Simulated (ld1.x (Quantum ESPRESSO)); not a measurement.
Building the ultrasoft potential for Tc (Z = 43) (LDA (PZ), fully relativistic).

| Quantity | Value |
| --- | --- |
| Element | technetium (Tc) |
| Generator | ld1.x (Quantum ESPRESSO) 7.5 |
| Type | ultrasoft |
| Functional | LDA (PZ) |
| Relativity | fully relativistic |
| Frozen core | [Ar] 3d10 4s2 |
| Valence charge | 13 |
| Reference configuration | 4p6 4d5 5s1.5 5p0 (charge +0.5) |
| Partial waves | 5s (bound): rcut 1.55, rcutus 2.15 bohr; 5s channel at 2 Ry: rcut 1.55, rcutus 2.15 bohr; 4p (bound): rcut 1.55, rcutus 2.10 bohr; 5p (bound, empty): rcut 1.55, rcutus 2.10 bohr; 4d (bound): rcut 1.55, rcutus 2.15 bohr; 4d channel at -0.35 Ry: rcut 1.55, rcutus 2.15 bohr |
| Local potential | all-electron potential smoothed inside 1.80 bohr (lloc = -1) |
| Core correction | a·sin(br)/r model core inside 1.35 bohr |
| Augmentation charge | built from norm-conserving waves at rcut, not smoothed further |

Open shells are filled in proportion to 2j + 1 (rel_dist='average').

(1) Does this generation succeed?

## Answers

(1) No. ld1.x (Quantum ESPRESSO) 7.5 stopped with "run_pseudo: Errors in PS-KS equation": the pseudo-atom solver did not find the valence states with the expected number of nodes, which is the usual sign of a ghost state. Before that it printed "Warning: n=1, l=0 expected 0 nodes, found 1".

Timing: the run behind this lasted 1 s of wall time on one thread (processor not recorded).
